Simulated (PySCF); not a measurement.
Isomers C6H7ClNP:

A. SMILES Cc1cpc(Cl)c(C)n1
B. SMILES C=CCn1cpc(Cl)c1
C. `Cc1ncpc(C)c1Cl`

Spectrum 1. 13C{1H} NMR (computed): δ 156.8 (CH), 153.9 (C), 145.2 (CH), 133.6 (CH), 124.5 (CH2), 61.1 (CH2).

Spectrum 2. 13C{1H} NMR (computed): δ 172.1 (C), 164.5 (C), 162.8 (C), 154.8 (CH), 29.8 (CH3), 29.8 (CH3).

Spectrum 3. 13C{1H} NMR (computed): δ 188.5 (CH), 185.8 (C), 161.6 (C), 144.1 (C), 30.2 (CH3), 28.7 (CH3).

All values are calculated (PySCF): GIAO PBE0/pcSseg-1 shieldings, geometry: GFN2-xTB. One computed conformer, no relativistic terms, rapidly exchanging positions averaged, gas phase.

Referencing at the same level of theory: 13C (186.93 ppm) vs TMS. Splittings of carbon signals by F and P are missing where no couplings were computed. Shifts are as computed. Against solution values, carbons near 30 ppm lie about +3 ppm off and those near 130 ppm about +5 ppm; carbons on Cl a further +6 ppm. Of 1211 compounds with measured shifts, 218 miss one by over three times the rms of a fit or turn the order of signals round; such compounds aren't used in these exercises. Carbons bonded to Cl come out too deshielded.

Which spectrum belongs to which compound?

Answers

1–B, 2–A, 3–C.

- Spectrum 1 (B): 6 13C signals; δC 156.8 is an aromatic CH next to a ring nitrogen; δC 145.2 is an alkene CH.
- Spectrum 2 (A): 6 13C signals; δC 29.8 is a methyl carbon on an aromatic ring; δC 29.8 is a methyl carbon on an aromatic ring.
- Spectrum 3 (C): 6 13C signals; δC 188.5 is an aromatic CH next to a ring nitrogen; δC 30.2 is a methyl carbon on an aromatic ring.

Run times: 3 timed runs behind this (PBE0/pcSseg-1 NMR shielding; inputs of 16 atoms) took 53 s to 1.9 min of wall time each, on one thread of Arm Neoverse N1 (where recorded). Some hosts were shared, so the times are rough.
